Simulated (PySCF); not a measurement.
CHF2NOSi. Atoms are numbered in the order given.

```xyz
7

Si    -0.9250    -0.3634     0.0000
F     -1.5314     0.3734     1.2947
F     -1.5314     0.3734    -1.2947
N      0.7593    -0.1726     0.0000
C      1.9485     0.0043     0.0000
O      3.1037     0.1656     0.0000
H     -1.3200    -1.7756     0.0000
```

Coordinates come from a B3LYP-D3(BJ)/def2-SVP optimisation. One conformer was computed; it need not be the lowest.

Calculation: PySCF with PBE/def2-TZVP.

ESP charges are fitted to the potential on shells at 1.4 to 2.0 van der Waals radii. Atomic charges (e):

| atom | Löwdin | ESP fit | IAO | meta-Löwdin | Mulliken |
|---|---|---|---|---|---|
| Si1 | -0.03 | 0.73 | 1.54 | 1.36 | 0.64 |
| F2 | 0.04 | -0.24 | -0.50 | -0.47 | -0.26 |
| F3 | 0.04 | -0.24 | -0.50 | -0.47 | -0.26 |
| N4 | 0.09 | -0.46 | -0.58 | -0.50 | -0.14 |
| C5 | -0.34 | 0.59 | 0.52 | 0.48 | 0.21 |
| O6 | 0.23 | -0.32 | -0.31 | -0.30 | -0.15 |
| H7 | -0.03 | -0.07 | -0.15 | -0.11 | -0.02 |

Q: Give the Mayer and Wiberg (Löwdin basis) orders of the bonds. (An estimate is asked for; the answer gives what the named calculation found.)

A: 
```json
[
 {"bond": "Si1–F2", "Mayer": "1.19", "Wiberg": "1.76"},
 {"bond": "Si1–F3", "Mayer": "1.19", "Wiberg": "1.76"},
 {"bond": "Si1–N4", "Mayer": "1.14", "Wiberg": "1.35"},
 {"bond": "N4–C5", "Mayer": "2.01", "Wiberg": "2.43"},
 {"bond": "C5–O6", "Mayer": "2.16", "Wiberg": "2.86"},
 {"bond": "Si1–H7", "Mayer": "0.94", "Wiberg": "0.91"}
]
```
